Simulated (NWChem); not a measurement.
System: B2H6; SMILES of its parts B.B

Excerpt of the output:

```
             Northwest Computational Chemistry Package (NWChem) 7.3.0
             --------------------------------------------------------

 D2H symmetry detected

                             Geometry "geometry" -> ""
                             -------------------------

 Output coordinates in angstroms (scale by  1.889725989 to convert to a.u.)

  No.       Tag          Charge          X              Y              Z
 ---- ---------------- ---------- -------------- -------------- --------------
    1 B                    5.0000     0.00000000     0.88451400     0.00000000
    2 B                    5.0000     0.00000000    -0.88451400     0.00000000
    3 H                    1.0000     0.00000000     0.00000000     0.97576900
    4 H                    1.0000     1.04085200     1.46276600     0.00000000
    5 H                    1.0000    -1.04085200     1.46276600     0.00000000
    6 H                    1.0000     0.00000000     0.00000000    -0.97576900
    7 H                    1.0000     1.04085200    -1.46276600     0.00000000
    8 H                    1.0000    -1.04085200    -1.46276600     0.00000000

 Effective nuclear repulsion energy (a.u.)      32.0327368662

      Symmetry information
      --------------------

 Group name             D2h
 Group number             26
 Group order               8
 No. of unique centers     3

                                 NWChem DFT Module
                                 -----------------

 Summary of "ao basis" -> "ao basis" (spherical)
 ------------------------------------------------------------------------------
       Tag                 Description            Shells   Functions and Types
 ---------------- ------------------------------  ------  ---------------------
 B                          def2-svp                 6       14   3s2p1d
 H                          def2-svp                 3        5   2s1p

      Symmetry analysis of basis
      --------------------------

        ag         14
        au          2
        b1g         7
        b1u         7
        b2g         3
        b2u        12
        b3g         5
        b3u         8

            General Information
            -------------------
          SCF calculation type: DFT
          Wavefunction type:  closed shell.
          No. of atoms     :     8
          No. of electrons :    16
           Alpha electrons :     8
            Beta electrons :     8
          Charge           :     0
          Spin multiplicity:     1
          Use of symmetry is: on ; symmetry adaption is: on
          Maximum number of iterations: 200
          AO basis - number of functions:    58
                     number of shells:    30
          Convergence on energy requested:  1.00D-06
          Convergence on density requested:  1.00D-05
          Convergence on gradient requested:  5.00D-04

              XC Information
              --------------
                    Becke 1988 Exchange Functional  1.000
              Lee-Yang-Parr Correlation Functional  1.000

             Grid Information
             ----------------
          Grid used for XC integration:  medium
          Radial quadrature: Mura-Knowles
          Angular quadrature: Lebedev.
          Tag              B.-S. Rad. Rad. Pts. Rad. Cut. Ang. Pts.
          ---              ---------- --------- --------- ---------
          B                   0.85       49           8.0       434
          H                   0.35       45          10.0       434
          Grid pruning is: on
          Number of quadrature shells:   139
          Spatial weights used:  Erf1

      Superposition of Atomic Density Guess
      -------------------------------------

 Sum of atomic energies:         -52.00366338

      Non-variational initial energy
      ------------------------------

 Total energy =     -53.300118
 1-e energy   =    -130.318456
 2-e energy   =      44.985601
 HOMO         =      -0.387110
 LUMO         =      -0.008829

      Symmetry analysis of molecular orbitals - initial
      -------------------------------------------------

  Numbering of irreducible representations:

     1 ag          2 au          3 b1g         4 b1u         5 b2g
     6 b2u         7 b3g         8 b3u

  Orbital symmetries:

     1 ag          2 b2u         3 ag          4 b2u         5 b1u
     6 b3u         7 ag          8 b1g         9 b3g        10 ag
    11 b3u        12 b2u        13 ag         14 b1u        15 b2u
    16 b1g        17 ag         18 b2u

 ----------------------------------------------
         Quadratically convergent ROKS

 Convergence threshold     :          5.000E-04
 Maximum no. of iterations :          200
 Final Fock-matrix accuracy:          1.000E-08
 ----------------------------------------------

              iter       energy          gnorm     gmax       time
             ----- ------------------- --------- --------- --------
                 1      -53.1497858616  5.09D-01  1.99D-01      0.1
                 2      -53.1714386373  1.62D-01  5.65D-02      0.2
                 3      -53.1735143970  2.79D-03  9.61D-04      0.4
                 4      -53.1735150338  2.32D-05  1.05D-05      0.6

         Total DFT energy =      -53.173515033827
      One electron energy =     -132.118434245544
           Coulomb energy =       57.166049172181
    Exchange-Corr. energy =      -10.253866826712
 Nuclear repulsion energy =       32.032736866249

 Numeric. integr. density =       16.000003157980

                       DFT Final Molecular Orbital Analysis
                       ------------------------------------

 Vector    6  Occ=2.000000D+00  E=-3.370438D-01  Symmetry=b3u
              MO Center=  9.9D-20, -9.8D-17,  9.9D-19, r^2= 2.8D+00
   Bfn.  Coefficient  Atom+Function         Bfn.  Coefficient  Atom+Function
  ----- ------------  ---------------      ----- ------------  ---------------
     4      0.308224  1 B  px                18      0.308224  2 B  px
    34     -0.205467  4 H  s                 39      0.205467  5 H  s
    49     -0.205467  7 H  s                 54      0.205467  8 H  s

 Vector    7  Occ=2.000000D+00  E=-3.261017D-01  Symmetry=ag
              MO Center=  8.5D-17,  4.8D-16,  3.0D-17, r^2= 3.0D+00
   Bfn.  Coefficient  Atom+Function         Bfn.  Coefficient  Atom+Function
  ----- ------------  ---------------      ----- ------------  ---------------
     5      0.311499  1 B  py                19     -0.311499  2 B  py
    34     -0.193662  4 H  s                 39     -0.193662  5 H  s
    49     -0.193662  7 H  s                 54     -0.193662  8 H  s

 Vector    8  Occ=2.000000D+00  E=-2.820726D-01  Symmetry=b1g
              MO Center=  4.6D-16, -2.2D-16,  6.2D-17, r^2= 3.2D+00
   Bfn.  Coefficient  Atom+Function         Bfn.  Coefficient  Atom+Function
  ----- ------------  ---------------      ----- ------------  ---------------
     4      0.299884  1 B  px                18     -0.299884  2 B  px
    34     -0.243338  4 H  s                 39      0.243338  5 H  s
    49      0.243338  7 H  s                 54     -0.243338  8 H  s

 Vector    9  Occ=0.000000D+00  E=-6.353434D-02  Symmetry=b3g
              MO Center= -4.5D-18, -4.4D-17,  3.2D-18, r^2= 3.0D+00
   Bfn.  Coefficient  Atom+Function         Bfn.  Coefficient  Atom+Function
  ----- ------------  ---------------      ----- ------------  ---------------
     9      0.552569  1 B  pz                23     -0.552569  2 B  pz
     6     -0.454180  1 B  pz                20      0.454180  2 B  pz

 Vector   10  Occ=0.000000D+00  E= 3.898249D-02  Symmetry=ag
              MO Center=  5.5D-17,  4.1D-17,  8.6D-18, r^2= 3.8D+00
   Bfn.  Coefficient  Atom+Function         Bfn.  Coefficient  Atom+Function
  ----- ------------  ---------------      ----- ------------  ---------------
    30      1.336847  3 H  s                 45      1.336847  6 H  s
     8      0.770461  1 B  py                22     -0.770461  2 B  py
    35     -0.432929  4 H  s                 40     -0.432929  5 H  s
    50     -0.432929  7 H  s                 55     -0.432929  8 H  s
     5     -0.252436  1 B  py                19      0.252436  2 B  py

 Vector   11  Occ=0.000000D+00  E= 1.046574D-01  Symmetry=b3u
              MO Center= -3.2D-16, -1.4D-15,  1.1D-17, r^2= 4.9D+00
   Bfn.  Coefficient  Atom+Function         Bfn.  Coefficient  Atom+Function
  ----- ------------  ---------------      ----- ------------  ---------------
    35      1.288532  4 H  s                 40     -1.288532  5 H  s
    50      1.288532  7 H  s                 55     -1.288532  8 H  s
     7     -1.110276  1 B  px                21     -1.110276  2 B  px
     4      0.281128  1 B  px                18      0.281128  2 B  px

            General Information
            -------------------
          SCF calculation type: DFT
          Wavefunction type:  closed shell.
          No. of atoms     :     8
          No. of electrons :    16
           Alpha electrons :     8
            Beta electrons :     8
          Charge           :     0
          Spin multiplicity:     1
          Use of symmetry is: on ; symmetry adaption is: on
          Maximum number of iterations: 200
          AO basis - number of functions:    58
                     number of shells:    30
          Convergence on energy requested:  1.00D-06
          Convergence on density requested:  1.00D-05
          Convergence on gradient requested:  5.00D-04

              XC Information
              --------------
                    Becke 1988 Exchange Functional  1.000
              Lee-Yang-Parr Correlation Functional  1.000

             Grid Information
             ----------------
          Grid used for XC integration:  medium
          Radial quadrature: Mura-Knowles
          Angular quadrature: Lebedev.
          Tag              B.-S. Rad. Rad. Pts. Rad. Cut. Ang. Pts.
          ---              ---------- --------- --------- ---------
          B                   0.85       49           8.0       434
          H                   0.35       45          10.0       434
          Grid pruning is: on
          Number of quadrature shells:   139
          Spatial weights used:  Erf1

          Convergence Information
          -----------------------
          Convergence aids based upon iterative change in
          total energy or number of iterations.
          Levelshifting, if invoked, occurs when the
          HOMO/LUMO gap drops below (HL_TOL):  1.00D-02
          DIIS, if invoked, will attempt to extrapolate
          using up to (NFOCK): 10 stored Fock matrices.

                    Damping( 0%)  Levelshifting(0.5)       DIIS
                  --------------- ------------------- ---------------
          dE  on:    start            ASAP                start
          dE off:    2 iters        200 iters           200 iters

                            NWChem DFT Gradient Module
                            --------------------------

  charge          =   0.00
  wavefunction    = closed shell

  Using symmetry

                         DFT ENERGY GRADIENTS

    atom               coordinates                        gradient
                 x          y          z           x          y          z
   1 B       0.000000   1.671489   0.000000    0.000000  -0.000700   0.000000
   2 B       0.000000  -1.671489   0.000000    0.000000   0.000700   0.000000
   3 H       0.000000   0.000000   1.843936    0.000000   0.000000  -0.006475
   4 H       1.966925   2.764227   0.000000   -0.006981  -0.004134   0.000000
   5 H      -1.966925   2.764227   0.000000    0.006981  -0.004134   0.000000
   6 H       0.000000   0.000000  -1.843936   -0.000000   0.000000   0.006475
   7 H       1.966925  -2.764227   0.000000   -0.006981   0.004134   0.000000
   8 H      -1.966925  -2.764227   0.000000    0.006981   0.004134   0.000000
```

Level: BLYP/def2-SVP. Structure relaxed at the B3LYP/6-31G* (spherical d) level.

Task: Which NWChem input produces such a log?

Result: One answer among several that fit: the input that was run:
```
start job
memory heap 200 mb stack 900 mb global 1100 mb
geometry units angstroms noautoz
  B      0.000000     0.884514     0.000000
  B      0.000000    -0.884514     0.000000
  H      0.000000     0.000000     0.975769
  H      1.040852     1.462766     0.000000
  H     -1.040852     1.462766     0.000000
  H      0.000000     0.000000    -0.975769
  H      1.040852    -1.462766     0.000000
  H     -1.040852    -1.462766     0.000000
end
basis spherical
  * library def2-svp
end
dft
  xc becke88 lyp
  iterations 200
  cgmin
end
task dft gradient
```
